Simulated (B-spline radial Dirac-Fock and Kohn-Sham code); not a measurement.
## Magnetic form factor of the 4d shell of Cf⁵⁹⁺

System: californium as Cf⁵⁹⁺, configuration [Kr] 4d3.

The computed values come from a radial atomic solver: relativistic Hartree-Fock (Dirac-Fock) wave functions, averaged over the configuration. ⟨j_K⟩ is the integral of the 4d radial density with the spherical Bessel function j_K(4πsr), s = sin θ/λ.

```csv
s (Å⁻¹),⟨j0⟩,⟨j2⟩,⟨j4⟩
0,1.0000,0.0000,0.0000
0.05,0.9983,0.0007,0.0000
0.1,0.9934,0.0026,0.0000
0.15,0.9852,0.0059,0.0000
0.2,0.9738,0.0104,0.0000
0.25,0.9593,0.0161,0.0001
0.3,0.9419,0.0230,0.0002
0.35,0.9216,0.0309,0.0004
0.4,0.8988,0.0397,0.0006
0.45,0.8734,0.0494,0.0009
0.5,0.8458,0.0598,0.0014
0.6,0.7848,0.0822,0.0028
0.7,0.7176,0.1061,0.0049
0.8,0.6462,0.1302,0.0080
0.9,0.5726,0.1537,0.0121
1,0.4989,0.1754,0.0174
1.1,0.4267,0.1946,0.0237
1.2,0.3577,0.2107,0.0311
1.4,0.2344,0.2313,0.0486
1.6,0.1361,0.2356,0.0682
```

Radial moments of the shell: ⟨r²⟩ = 0.08990, ⟨r⁴⟩ = 0.01177, ⟨r⁶⟩ = 0.002005 in powers of bohr.
